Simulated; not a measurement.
Born–Oppenheimer molecular dynamics of ClH₅O₂Si (9 atoms, charge 0, multiplicity 1). It starts at the highest image of a converged band. Of that band: Neighbouring images differ by up to 1.3 eV, so the band resolves the path poorly. A vibrational analysis at the climbing image gives one clearly imaginary mode, 1347i cm⁻¹: a first-order saddle point.

Level of theory: RKS PBE0-D4/6-31G*.

```
ensemble                      : NVE (velocity Verlet)
time step                     : 0.5 fs
steps asked                   : 200
starting velocities drawn for : 100 K
seed                          : 3478
```

First frame:

```xyz
9
Properties=species:S:1:pos:R:3
Si 0.006 -0.215 0.028
O 0.550 0.018 1.761
H -0.127 0.471 2.291
H 1.272 0.206 -0.595
O -1.273 0.810 0.283
H -1.929 0.786 -0.427
Cl -0.820 -1.296 -1.626
H 0.108 -1.794 0.707
H 0.305 -1.236 1.468
```

Task: How far do the bonds stretch over the last three quarters of this one trajectory? (Pairs bonded in most of those frames.)

Result: 
```csv
bond,mean (Å),spread (Å),shortest,longest
Si1–O2,1.662,0.059,1.57,1.75
Si1–H4,1.475,0.020,1.44,1.51
Si1–O5,1.653,0.024,1.61,1.69
Si1–Cl7,2.112,0.052,2.07,2.23
O2–H3,0.968,0.005,0.96,0.98
O5–H6,0.967,0.008,0.95,0.98
H8–H9,0.749,0.034,0.70,0.80
```

Mean temperature of the second half: 1935 K. The conserved energy stayed within 0.14 meV per atom of its start (net change -0.14 meV per atom), so the integration is sound. The kinetic energy rose, since the run started high on the potential surface and went downhill. It ends in pieces (ClH3O2Si + H2), so much of that is their flight and rotation, not heat. A run of 0.1 ps of so small a system gives no equilibrium averages. The orbitals stay closed-shell, which can raise the energy where a bond breaks towards radicals; this wasn't checked here.

Run time: 12 min on 1 thread of Arm Neoverse V1, with other jobs on the host, peak memory 0.18 GiB.
